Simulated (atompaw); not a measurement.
# An all-electron radial function and its pseudo partner (Po)

Columns: radius, all-electron u(r) and pseudo u(r) of the 6s shell (level -34.07 eV) of polonium in the configuration [Xe] 4f14 5d10 6s2 6p2; PBEsol, scalar-relativistic, PAW (atompaw) scheme, atompaw 4.2.0.5.

```
r (bohr)  all-electron  pseudo
   0.075       -0.0160  0.0062
   0.150       -0.1611  0.0139
   0.225        0.1696  0.0243
   0.300        0.2908  0.0385
   0.375        0.1418  0.0578
   0.450       -0.1029  0.0828
   0.525       -0.3096  0.1140
   0.600       -0.4229  0.1518
   0.675       -0.4386  0.1958
   0.750       -0.3756  0.2458
   0.825       -0.2594  0.3008
   0.900       -0.1137  0.3599
   0.975        0.0428  0.4218
   1.050        0.1965  0.4848
   1.125        0.3387  0.5473
   1.200        0.4644  0.6076
   1.275        0.5713  0.6640
   1.350        0.6586  0.7148
   1.425        0.7272  0.7585
   1.500        0.7783  0.7940
   1.575        0.8137  0.8206
   1.650        0.8354  0.8378
   1.725        0.8450  0.8457
   1.800        0.8446  0.8447
   1.875        0.8358  0.8358
   1.950        0.8200  0.8200
```

**Question.** How many radial nodes do the two functions have?

**Answer.** The all-electron 6s function has n − l − 1 = 5 (the table is too coarse to show those close to the nucleus); the pseudo-wave has 0, since the states of the same l below it are removed with the core.

**Question.** Is the pseudo-wave norm-conserving?

**Answer.** No, it belongs to a PAW set: the norm inside the radius is not constrained, and the difference is carried by the augmentation charge.

The atompaw run behind this took 16 s on one thread (processor not recorded).
